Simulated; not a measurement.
A set of 12 reactions (group exchange), with CCSD(T)/CBS values in kJ/mol:

```
                                                                                reaction     ΔE
                                            `CCCCCCCCCCC` + CH₃OH → `CCCCCCCCCCO` + `CC`   -9.7
                                     `[SnH3][SnH3]` + `CCO` → `OC[CH2][SnH3]` + `[SnH4]`   93.0
             `[SiH3][SiH2][BH][GeH3]` + `O[SiH3]` → `O[SiH2][BH][GeH3]` + `[SiH3][SiH3]`   12.6
`O[SiH]([SiH3])[TeH]` + `C1[O][AlH][SiH2]1` → `[TeH]C1[O][AlH][SiH2]1` + `O[SiH2][SiH3]`   95.4
                `[AlH2][N]([SiH3])[SiH3]` + `COC=O` → `O=COC[SiH3]` + `[AlH2][NH][SiH3]`   74.3
                              `N[Si](O)(S)[SeH]` + `NCBO` → `NCB(O)[SeH]` + `N[SiH](O)S`   28.3
                                               `O[BH][GeH3]` + BH₃ → `B[BH][GeH3]` + H₂O  120.6
                                                   `CCCC` + `COC=O` → `CCCC(=O)OC` + CH₄  -37.9
                     `C[S][SnH2][CH3]` + `CNC[SiH2]Cl` → `[CH3][SnH2][SiH2]Cl` + `CNCSC`   60.2
                                 `C=CCC[SiH3]` + `[GaH3]` → `[SiH3]C[CH2][GaH2]` + `C=C`  -23.8
       `O=C=[N][Ge]([F])([F])[F]` + `c1ccccc1` → `[F][Ge]([F])([F])[c]1ccccc1` + `N=C=O`   27.7
                      `[NH2][AlH][SiH3]` + `FC[SiH3]` → `F[CH]([SiH3])[AlH][SiH3]` + NH₃  108.1
```

Program: an electronic-structure code. Geometries: PBE0-D4/def2-TZVP. ΔE: electronic, gas phase. CCSD(T)/CBS is the MP2 limit (def2-TZVPP, def2-QZVPP) plus CCSD(T) − MP2 in def2-TZVPP, frozen cores. This one scheme is used for every species. Functionals use def2-TZVPP. Elements past krypton have def2 core potentials. For Ga, Ge, Se, Sn, Te outer-core shells are correlated without core-valence functions, which leaves a few kJ/mol of doubt a bond. Scalar relativity is left out up to krypton. Each species was taken in one conformer, which may not be the lowest.

Q: Give the mean, mean absolute and largest difference (level minus CCSD(T)/CBS, kJ/mol) for: r2SCAN-D4, PBE0-D4, ωB97M-V, PBE, r2SCAN, HF/def2-TZVPP, MP2/def2-TZVPP, SCS-MP2/def2-TZVPP, CCSD/def2-TZVPP, CCSD(T)/def2-TZVPP, HF/def2-QZVPP, MP2/def2-QZVPP, HF/CBS(def2), MP2/CBS(def2). (Best estimate.)

A: Computed: 
```json
{"level": "r2SCAN-D4", "mean": "-1.0", "mean absolute": "3.4", "largest": "-8.9"}
{"level": "PBE0-D4", "mean": "-1.0", "mean absolute": "4.6", "largest": "-10.0"}
{"level": "ωB97M-V", "mean": "0.9", "mean absolute": "3.1", "largest": "8.2"}
{"level": "PBE", "mean": "-3.3", "mean absolute": "6.4", "largest": "-15.0"}
{"level": "r2SCAN", "mean": "-0.7", "mean absolute": "3.5", "largest": "-8.5"}
{"level": "HF/def2-TZVPP", "mean": "9.2", "mean absolute": "12.2", "largest": "31.6"}
{"level": "MP2/def2-TZVPP", "mean": "1.8", "mean absolute": "3.4", "largest": "10.0"}
{"level": "SCS-MP2/def2-TZVPP", "mean": "2.6", "mean absolute": "5.4", "largest": "15.0"}
{"level": "CCSD/def2-TZVPP", "mean": "1.1", "mean absolute": "3.7", "largest": "8.4"}
{"level": "CCSD(T)/def2-TZVPP", "mean": "-0.2", "mean absolute": "3.0", "largest": "-9.5"}
{"level": "HF/def2-QZVPP", "mean": "9.6", "mean absolute": "12.6", "largest": "33.5"}
{"level": "MP2/def2-QZVPP", "mean": "2.1", "mean absolute": "2.3", "largest": "6.6"}
{"level": "HF/CBS(def2)", "mean": "9.6", "mean absolute": "12.6", "largest": "33.8"}
{"level": "MP2/CBS(def2)", "mean": "2.0", "mean absolute": "2.3", "largest": "4.3"}
```

The largest T1 diagnostic in the set is 0.018, for `N=C=O` (customary mark 0.02).

CCSD(T)/CBS is a level of theory with its own doubt, and the functionals carry their triple-zeta basis error, so these figures describe this set and don't rank the functionals.

Wall-clock times of runs on species here (3 to 35 atoms): PBE0-D4/def2-TZVPP single point (47 runs), 0.2 to 26 s each on 2 to 11 threads, plus one NVIDIA H100 GPU for 4 of the runs; B97M-V/def2-TZVPP single point (36 runs), 0.55 to 26 s each on 2 to 11 threads, plus one NVIDIA H100 GPU for 3 of the runs; wB97M-V/def2-TZVPP single point (47 runs), 0.55 to 32 s each on 2 to 11 threads, plus one NVIDIA H100 GPU for 4 of the runs; MP2/def2-QZVPP single point (36 runs), 3.5 to 48 s each on 2 to 11 threads, plus one NVIDIA H100 GPU for 5 of the runs; PBE0-D4/def2-TZVP relaxation (47 runs), 0.8 s to 2.7 min each on 2 to 11 threads, plus one NVIDIA H100 GPU for 4 of the runs; PBE0-D4/def2-TZVP vibrational analysis (33 runs), 0.8 s to 4.5 min each on 2 to 4 threads, plus one NVIDIA H100 GPU for one of the runs. They ran on various AMD EPYC, Arm Neoverse and Intel Xeon processors (where recorded). Some hosts and some GPUs were shared, and the program was a development build.
